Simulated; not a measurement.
The pair A = H2O (SMILES O) (first 3 atoms), B = CHF3 (SMILES FC(F)F); geometry from B3LYP-D3(BJ)/def2-TZVP.
(charge 0, multiplicity 1):
```xyz
8

O      0.208    -0.057     0.033
H      0.331     0.773    -0.439
H      0.694    -0.718    -0.472
F      0.616     1.141     3.667
C      0.225    -0.089     3.290
F     -0.899    -0.393     3.962
F      1.180    -0.961     3.660
H      0.064    -0.128     2.213
```

Correlated levels freeze the cores. MP2 and its Hartree–Fock in aug-cc-pVQZ, aug-cc-pVTZ are density fitted.

Codes used: the program. Each number belongs to the level named beside it.

The counterpoise-corrected interaction energy is E(AB) − E(A in the pair's basis) − E(B in the pair's basis). Total energies (hartree):

```json
[
 {"level": "HF/aug-cc-pVTZ", "AB": "-412.9743820", "A in the pair's basis": "-76.0602564", "B in the pair's basis": "-336.9096536"},
 {"level": "MP2/aug-cc-pVTZ", "AB": "-414.1807339", "A in the pair's basis": "-76.3292211", "B in the pair's basis": "-337.8461920"},
 {"level": "HF/aug-cc-pVQZ", "AB": "-413.0030571", "A in the pair's basis": "-76.0655796", "B in the pair's basis": "-336.9329926"},
 {"level": "MP2/aug-cc-pVQZ", "AB": "-414.2969930", "A in the pair's basis": "-76.3519082", "B in the pair's basis": "-337.9395678"},
 {"level": "MP2/aug-cc-pVDZ", "AB": "-413.8287954", "A in the pair's basis": "-76.2616806", "B in the pair's basis": "-337.5621703"},
 {"level": "CCSD(T)/aug-cc-pVDZ", "AB": "-413.8737727", "A in the pair's basis": "-76.2747496", "B in the pair's basis": "-337.5939983"}
]
```

**Question.** Work out the counterpoise-corrected interaction energy at the basis-set limit: extrapolate the MP2 correlation part as X⁻³, take Hartree–Fock from the larger set, and add the CCSD(T) − MP2 difference of aug-cc-pVDZ.

**Answer.** 
1. Differences (1 hartree = 627.509 kcal/mol): HF/aug-cc-pVTZ -2.806; MP2/aug-cc-pVTZ -3.339; HF/aug-cc-pVQZ -2.814; MP2/aug-cc-pVQZ -3.462; MP2/aug-cc-pVDZ -3.103; CCSD(T)/aug-cc-pVDZ -3.153.
2. Correlation parts, MP2 less HF: -0.533 in aug-cc-pVTZ (X = 3), -0.648 in aug-cc-pVQZ (X = 4).
3. Limit (4³·(-0.648) − 3³·(-0.533))/(4³ − 3³) = -0.732; with HF/aug-cc-pVQZ it gives -3.546.
4. CCSD(T) less MP2 in aug-cc-pVDZ: -0.050.
Result: -3.60 kcal/mol, against -3.34 at MP2/aug-cc-pVTZ. It is an estimate of this method's limit, not of the exact value.
